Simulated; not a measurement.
All-electron atom: Sb3+ in [Kr] 4d10 5s2. All-electron calculation, scalar-relativistic Kohn-Sham, RPBE, spin-polarised, spherical densities, point nucleus. Program: a radial shooting solver on a logarithmic mesh with Libxc functionals.

Normalised radial functions P(r) = r R(r), r in bohr:

r,4p,4d
0.0009837,0.0010,0.0000
0.001491,0.0022,0.0000
0.002279,0.0046,0.0000
0.003454,0.0095,0.0001
0.005236,0.0196,0.0002
0.007938,0.0400,0.0008
0.01213,0.0803,0.0025
0.01839,0.1512,0.0078
0.02787,0.2616,0.0227
0.04259,0.3953,0.0630
0.06456,0.4569,0.1533
0.09787,0.2778,0.3175
0.1484,-0.2245,0.5142
0.2267,-0.6802,0.5470
0.3436,-0.3261,0.1462
0.5209,0.7415,-0.5993
0.796,1.2437,-1.0728
1.207,0.7238,-0.8579
1.829,0.1762,-0.3749
2.773,0.0147,-0.0805
4.237,0.0002,-0.0059
6.423,0.0000,-0.0001

4p: eigenvalue -131.21 eV, 2 radial nodes at r = 0.126, 0.395 bohr, <r> = 0.852 bohr, 90 % of the charge inside 1.25 bohr. 4d: eigenvalue -62.737 eV, 1 radial node at r = 0.376 bohr, <r> = 1.02 bohr, 90 % of the charge inside 1.57 bohr.

Time and hardware: the run behind this took 0.28 s of wall time on one thread of Arm Neoverse N1. The host was shared with other jobs, which can slow a run.
